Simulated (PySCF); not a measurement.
Compound: C5H9ClO2.
Structure used (GFN2-xTB), in Å, numbered top down from 1:
```xyz
17
C5H9ClO2 angstrom
C     -1.519    0.770    0.155
C     -0.530    0.088   -0.786
O     -0.859   -1.278   -0.989
C     -0.142   -2.037   -0.054
O      0.832   -1.218    0.544
C      0.903   -0.030   -0.226
C      1.400    1.099    0.658
Cl     1.492    2.597   -0.287
H     -1.460    0.336    1.151
H     -2.524    0.618   -0.229
H     -1.318    1.836    0.205
H     -0.549    0.570   -1.767
H     -0.797   -2.427    0.741
H      0.325   -2.881   -0.586
H      1.603   -0.173   -1.066
H      2.402    0.871    1.023
H      0.734    1.271    1.502
```

The closed-shell SCF was solved with PySCF and density fitting under several settings on one GFN2-xTB geometry (grid level 2 and gas phase unless stated).

| settings | basis functions | SCF cycles | E (Eh) | HOMO (eV) | LUMO (eV) | dipole (D) |
| --- | --- | --- | --- | --- | --- | --- |
| LC-wPBE/pcseg-1, fitting basis def2-qzvpp-jkfit, level shift 0.2 Eh | 161 | 12 | -806.1672 | -10.26 | 3.13 | 0.87 |
| PBE0/cc-pVDZ, IEF-PCM chloroform | 161 | 12 | -806.0670 | -7.19 | 1.08 | 1.03 |

Problem. Estimate the rows for these settings: (1) OLYP/def2-SVP; (2) PBE0/pcseg-1.

Solution. 
```tsv
settings	basis functions	SCF cycles	E (Eh)	HOMO (eV)	LUMO (eV)	dipole (D)
OLYP/def2-SVP	161	14	-806.0601	-5.63	0.21	0.70
PBE0/pcseg-1	161	13	-805.9461	-7.51	0.67	0.86
```

Problem. Over all rows, what range does the HOMO–LUMO gap span?

Solution. From 5.84 eV (OLYP/def2-SVP) to 13.39 eV (LC-wPBE/pcseg-1, fitting basis def2-qzvpp-jkfit, level shift 0.2 Eh). The functional of the narrowest has no exact exchange, that of the widest range-separated exact exchange.

Whole jobs, the steps after the SCF included, on one thread, Arm Neoverse V1 (aarch64), shared host:

```
                                                           settings                                                            work after the SCF  wall time  peak memory
LC-wPBE/pcseg-1, fitting basis def2-qzvpp-jkfit, level shift 0.2 Eh                                            shieldings, ring-centre shieldings       40 s     0.86 GiB
                                   PBE0/cc-pVDZ, IEF-PCM chloroform                                            shieldings, ring-centre shieldings       22 s     0.87 GiB
                                                      OLYP/def2-SVP  12 singlets by full TDDFT, polarisability, density and orbital grids written       41 s     0.58 GiB
                                                       PBE0/pcseg-1                                            shieldings, ring-centre shieldings       19 s     0.86 GiB
```

Cycle counts include a coarse-grid stage where the run had one. One conformer (not necessarily the lowest) at the GFN2-xTB geometry, without vibrations or thermal averaging.
